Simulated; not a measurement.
Results of a calculation; reference values are marked as such.
Tb45+, configuration [Ne] 3s2 3p5 3d2 4s1 (not the ground configuration).

Level of theory: scalar-relativistic Kohn-Sham, PBE, spin-polarised, spherical densities, finite nucleus; open shells are filled with parallel spins first (spin-orbit coupling, left out, can overturn this in heavy ions); Fermi nuclear charge, rms radius 5.06 fm (a radial shooting solver on a logarithmic mesh with Libxc functionals).

Energy parts (eV):
part                      energy
total                 -269184.35
kinetic                293053.96
electron-nucleus      -596308.18
Hartree                 38362.29
exchange-correlation    -4292.42

Orbitals (lengths in bohr, moments of r in powers of bohr; r(max) is where P^2 peaks):
orbital  occ.  eigenvalue (eV)   r(max)      <r>
1s up       1        -54660.20  0.01364  0.02151
1s down     1        -54656.05  0.01364  0.02151
2s up       1        -11325.63  0.07722  0.09078
2s down     1        -11312.89  0.07720  0.09072
2p up       3        -10386.71  0.06253  0.08013
2p down     3        -10375.34  0.06251  0.08007
3s up       1        -4262.547   0.2105   0.2236
3s down     1        -4242.027   0.2107   0.2239
3p up       3        -3975.833   0.2046   0.2189
3p down     2        -3954.845   0.2048   0.2193
3d up       2        -3664.125   0.1635   0.1940
3d down     0        -3641.463   0.1635   0.1942
4s up       1        -2190.010   0.4276   0.4268
4s down     0        -2176.194   0.4281   0.4270
4p up       0        -2074.576   0.4308   0.4293
4p down     0        -2060.700   0.4313   0.4295
5s up       0        -1332.217   0.7287   0.6950

The highest occupied level is 4s up at -2190.0 eV. The configuration is held as typed, so some empty levels lie below it. The electron density at the nucleus is 7.235e+05 e/bohr^3 (large components only). The spin density at the nucleus is 3601 e/bohr^3 (1s -14, 2s -55, 3s 53, 4s 3617). Spin moment in Bohr magnetons: 4. The density falls to 0.001 e/bohr^3 at r = 0.94 bohr.

Timing: the calculation behind this took 0.18 s on one thread (processor not recorded).
